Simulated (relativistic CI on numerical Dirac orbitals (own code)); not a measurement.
## Radial parameters of U80+

Calculated at this level of theory: Dirac-Coulomb-Breit CI, separate exchange-only KLI orbitals for each configuration, model QED, unscaled Slater integrals (own radial code, finite nucleus).

Slater integrals F^k, G^k are unscaled and averaged over j, outside the closed core [Ne]; ζ comes from projecting the Hamiltonian with its Breit term on Σ l·s of the shell.

- 3s3p: G^1(3s,3p) = 905340, ζ(3p) = 5.7427e+06 cm⁻¹; <r>(3s) = 0.1364, <r^2>(3s) = 0.02139, <r>(3p) = 0.1365, <r^2>(3p) = 0.02173 (bohr units).
- 3p²: F^2(3p,3p) = 702170, ζ(3p) = 5.7432e+06 cm⁻¹; <r>(3p) = 0.1366, <r^2>(3p) = 0.02175 (bohr units).
- 3s3d: G^2(3s,3d) = 589850, ζ(3d) = 731360 cm⁻¹; <r>(3s) = 0.1364, <r^2>(3s) = 0.0214, <r>(3d) = 0.1224, <r^2>(3d) = 0.01727 (bohr units).

Averages of the first 10 configurations, taken without configuration mixing, which lowers the lowest level and can move excited configurations by several eV; other configurations of the list can lie among them:

```json
{"Configuration": "3s²", "Parity": "even", "States": "1", "Average energy above the lowest level (eV)": "4.4"}
{"Configuration": "3s3p", "Parity": "odd", "States": "12", "Average energy above the lowest level (eV)": "932.7"}
{"Configuration": "3p²", "Parity": "even", "States": "15", "Average energy above the lowest level (eV)": "1892.5"}
{"Configuration": "3s3d", "Parity": "even", "States": "20", "Average energy above the lowest level (eV)": "1693.6"}
{"Configuration": "3d²", "Parity": "even", "States": "45", "Average energy above the lowest level (eV)": "3399.0"}
{"Configuration": "3p3d", "Parity": "odd", "States": "60", "Average energy above the lowest level (eV)": "2639.7"}
{"Configuration": "3p4s", "Parity": "odd", "States": "12", "Average energy above the lowest level (eV)": "6480.7"}
{"Configuration": "3d4s", "Parity": "even", "States": "20", "Average energy above the lowest level (eV)": "7225.6"}
{"Configuration": "3s4s", "Parity": "even", "States": "4", "Average energy above the lowest level (eV)": "5530.1"}
{"Configuration": "3s4p", "Parity": "odd", "States": "12", "Average energy above the lowest level (eV)": "5920.2"}
```

The calculation behind this needed 0.69 s on one thread (processor not recorded).
